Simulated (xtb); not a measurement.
xtb input (GFN1-xTB):

```bash
xtb mol.xyz --gfn 1 --sp --chrg 0 --uhf 0
```
mol.xyz:
```
11

C     -2.69704675    -0.38366953     0.45767947
C     -1.59935780    -0.72413301    -0.55639801
Si     0.07421089    -0.05571075    -0.12305418
Cl     1.44707849    -0.57873246    -1.55338441
Cl     0.70546924    -0.79726770     1.68329422
Cl     0.02484288     1.99150188     0.01025616
H     -3.65308854    -0.80506665     0.14419453
H     -2.46250942    -0.78444825     1.44445409
H     -2.82357974     0.69498600     0.55691220
H     -1.84808071    -0.33528600    -1.54809601
H     -1.48890718    -1.80694841    -0.66521661
```

End of the output:

```
         :::::::::::::::::::::::::::::::::::::::::::::::::::::
         ::                     SUMMARY                     ::
         :::::::::::::::::::::::::::::::::::::::::::::::::::::
         :: total energy             -21.744009429898 Eh    ::
         :: gradient norm              0.047523624637 Eh/a0 ::
         :: HOMO-LUMO gap              7.582301084925 eV    ::
         ::.................................................::
         :: SCC energy               -21.880670205503 Eh    ::
         :: -> electrostatic           0.004134580159 Eh    ::
         :: repulsion energy           0.142623006203 Eh    ::
         :: dispersion energy         -0.005962230598 Eh    ::
         :: halogen bond corr.         0.000000000000 Eh    ::
         :: add. restraining           0.000000000000 Eh    ::
         :: total charge              -0.000000000000 e     ::
         :::::::::::::::::::::::::::::::::::::::::::::::::::::

           -------------------------------------------------
          |                Property Printout                |
           -------------------------------------------------

    * Orbital Energies and Occupations

         #    Occupation            Energy/Eh            Energy/eV
      -------------------------------------------------------------
         1        2.0000           -0.9145087             -24.8850
       ...           ...                  ...                  ...
         7        2.0000           -0.5468834             -14.8815
         8        2.0000           -0.5304461             -14.4342
         9        2.0000           -0.5093246             -13.8594
        10        2.0000           -0.5077963             -13.8178
        11        2.0000           -0.5016032             -13.6493
        12        2.0000           -0.4916861             -13.3795
        13        2.0000           -0.4867884             -13.2462
        14        2.0000           -0.4834287             -13.1548
        15        2.0000           -0.4819221             -13.1138
        16        2.0000           -0.4676950             -12.7266
        17        2.0000           -0.4670469             -12.7090
        18        2.0000           -0.4619284             -12.5697
        19        2.0000           -0.4366093             -11.8807 (HOMO)
        20                         -0.1579649              -4.2984 (LUMO)
Note: The following floating-point exceptions are signalling: IEEE_DENORMAL
normal termination of xtb
        21                         -0.1520094              -4.1364
        22                         -0.1471319              -4.0037
        23                         -0.1275194              -3.4700
        24                         -0.1149525              -3.1280
        25                         -0.0868867              -2.3643
        26                         -0.0784838              -2.1357
        27                         -0.0595487              -1.6204
        28                         -0.0557669              -1.5175
        29                         -0.0537007              -1.4613
        30                         -0.0512231              -1.3939
       ...                                ...                  ...
        54                          0.9519405              25.9036
      -------------------------------------------------------------
                  HL-Gap            0.2786444 Eh            7.5823 eV
             Fermi-level           -0.2972871 Eh           -8.0896 eV

  Mulliken/CM5 charges         n(s)   n(p)   n(d)
     1C    -0.07050 -0.21687   1.002  3.069  0.000
     2C    -0.12226 -0.18900   1.010  3.113  0.000
     3Si    0.39430  0.20469   1.077  1.412  1.116
     4Cl   -0.12003 -0.07759   1.891  5.240 -0.010
     5Cl   -0.12283 -0.08077   1.891  5.242 -0.010
     6Cl   -0.12283 -0.08077   1.891  5.242 -0.010
     7H     0.02338  0.07464   0.977  0.000  0.000
     8H     0.02838  0.08147   0.972  0.000  0.000
     9H     0.02838  0.08147   0.972  0.000  0.000
    10H     0.04200  0.10137   0.958  0.000  0.000
    11H     0.04200  0.10137   0.958  0.000  0.000

Wiberg/Mayer (AO) data.
largest (>0.10) Wiberg bond orders for each atom

 ---------------------------------------------------------------------------
     #   Z sym  total        # sym  WBO       # sym  WBO       # sym  WBO
 ---------------------------------------------------------------------------
     1   6 C    3.997 --     2 C    0.992     7 H    0.987     9 H    0.985
                             8 H    0.985
     2   6 C    3.967 --     3 Si   1.000     1 C    0.992    10 H    0.937
                            11 H    0.937
     3  14 Si   5.068 --     4 Cl   1.313     5 Cl   1.306     6 Cl   1.306
                             2 C    1.000
     4  17 Cl   1.417 --     3 Si   1.313
     5  17 Cl   1.414 --     3 Si   1.306
     6  17 Cl   1.414 --     3 Si   1.306
     7   1 H    1.008 --     1 C    0.987
     8   1 H    1.006 --     1 C    0.985
     9   1 H    1.006 --     1 C    0.985
    10   1 H    1.005 --     2 C    0.937
    11   1 H    1.005 --     2 C    0.937
 ---------------------------------------------------------------------------

Topologies differ in total number of bonds
Writing topology from bond orders to xtbtopo.mol

 dipole moment from electron density (au)
     X       Y       Z
  -0.8347  -0.3617  -0.2633  total (Debye):    2.407

           -------------------------------------------------
          | TOTAL ENERGY              -21.744009429898 Eh   |
          | GRADIENT NORM               0.047523624637 Eh/α |
          | HOMO-LUMO GAP               7.582301084925 eV   |
           -------------------------------------------------

------------------------------------------------------------------------
------------------------------------------------------------------------
 total:
 SCF:
```
